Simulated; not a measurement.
Two conformers of C4H6S (SMILES C=CSC=C), B3LYP-D3(BJ)/def2-TZVP minima.
Conformer 1 (charge 0, multiplicity 1):
| atom | x (Å) | y (Å) | z (Å) |
|---|---|---|---|
| C | 2.2752 | -0.3195 | -0.0948 |
| C | 1.1054 | 0.0572 | 0.4094 |
| S | 0.1628 | 1.3871 | -0.2410 |
| C | -1.4858 | 0.8267 | -0.0345 |
| C | -1.9117 | -0.4046 | 0.2326 |
| H | 2.8741 | -1.0691 | 0.4057 |
| H | 2.6744 | 0.1134 | -1.0030 |
| H | 0.7042 | -0.3905 | 1.3121 |
| H | -2.1890 | 1.6435 | -0.1521 |
| H | -2.9689 | -0.5973 | 0.3552 |
| H | -1.2406 | -1.2469 | 0.3281 |
Conformer 2 (charge 0, multiplicity 1, Z-matrix in Å and degrees):
```
C
C 1 1.3293
H 2 1.0788 1 123.26
H 2 1.0819 3 117.31 1 178.63
H 1 1.0850 2 119.90 3 178.47
S 1 1.7546 5 108.99 2 177.44
C 6 1.7546 1 109.01 5 162.02
C 7 1.3293 6 131.04 1 -20.94
H 8 1.0788 7 123.26 6 1.70
H 8 1.0819 9 117.30 3 -127.40
H 7 1.0850 8 119.90 9 178.48
```

No zero-point or thermal terms.

Run with Gaussian orbitals.

Problem. What is the computed electronic energy of conformer 2 less that of conformer 1 (wB97M-V/def2-TZVPP)?

Solution. 132 meV
